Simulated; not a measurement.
Calculated with an electronic-structure code (gas phase, PBE0-D4/def2-TZVP geometries, no zero-point term in ΔE). CCSD(T)/CBS is the MP2 limit (def2-TZVPP, def2-QZVPP) plus CCSD(T) − MP2 in def2-TZVPP, frozen cores. This one scheme is used for every species. DFT in def2-TZVPP. B3LYP here is the variant with VWN-RPA as its local correlation; programs differ in this. One conformer a species, not always the lowest. Close contacts that the SMILES don't draw, and that count in the energies: Al···F 2.03 Å in `N[SiH](F)[CH2][AlH2]`.

`N[SiH](F)[CH2][AlH2]` → `F[CH2][AlH2]` + `N[SiH]`  (silylene formation by 1,1-elimination)

```tsv
level	ΔE (eV)	difference from CCSD(T)/CBS
B3LYP-D4	4.72	-0.26
B2PLYP	4.78	-0.20
r2SCAN	5.07	0.09
PBE0	4.83	-0.15
B3LYP	4.52	-0.46
HF/def2-TZVPP	4.66	-0.32
MP2/def2-TZVPP	5.18	0.20
SCS-MP2/def2-QZVPP	5.03	0.05
HF/CBS(def2)	4.69	-0.29
MP2/CBS(def2)	5.28	0.30
CCSD(T)/CBS	4.98	0
```

Largest T1 diagnostic among the species: 0.015.

The D4 term adds +0.19 eV with B3LYP and +0.11 eV with PBE0; it sums over pairs of atoms, weighted by their polarisabilities, and B3LYP, whose exchange is more repulsive, gets the larger term. From PBE to PBE0 (25 % exact exchange), in def2-TZVPP and without D4, ΔE moves by +0.24 eV.

CCSD(T)/CBS has its own doubt, a few kJ/mol and more with outer-core shells, so smaller differences from it don't rank the levels.

Wall times of runs on species here (5 to 12 atoms): PBE0-D4/def2-TZVPP single point (3 runs), 0.96 to 1.6 s each on 2 to 4 threads; PBE0-D4/def2-TZVP vibrational analysis (2 runs), 22 to 45 s each on 2 threads. They ran on various AMD EPYC and Arm Neoverse processors. The hosts were shared, so the times are rough. The program was a development build.
